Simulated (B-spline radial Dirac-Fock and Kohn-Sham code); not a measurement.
## What relativity does to the binding energies of Th⁴⁵⁺

System: thorium as Th⁴⁵⁺ in the configuration 1s2 2s2 2p6 3s2 3p6 3d10 4s2 4p6 4d9.

Both columns are ΔSCF binding energies of the configuration average from a radial atomic solver: non-relativistic Hartree-Fock with a point nucleus, and Dirac-Fock with a finite nucleus and the Coulomb interaction alone, averaged over the two j levels with weights 2j+1.

```tsv
shell	Hartree-Fock (eV)	Dirac-Fock (eV)	shift (eV)	shift (%)
1s	98610.8	112418.0	+13807.13	+14.00
2s	18863.6	22666.2	+3802.53	+20.16
2p	18277.8	19593.2	+1315.38	+7.20
3s	6260.8	7266.5	+1005.67	+16.06
3p	5982.2	6377.5	+395.27	+6.61
4s	2837.9	3169.8	+331.91	+11.70
4p	2706.5	2843.4	+136.90	+5.06
4d	2471.2	2479.7	+8.54	+0.35
```

Relativity binds 1s, 2s, 2p, 3s, 3p, 4s, 4p, 4d more strongly, among those listed most of all 2s in relative terms.

Values without a named source are computed, but for edge energies of neutral atoms, which are taken from tables.
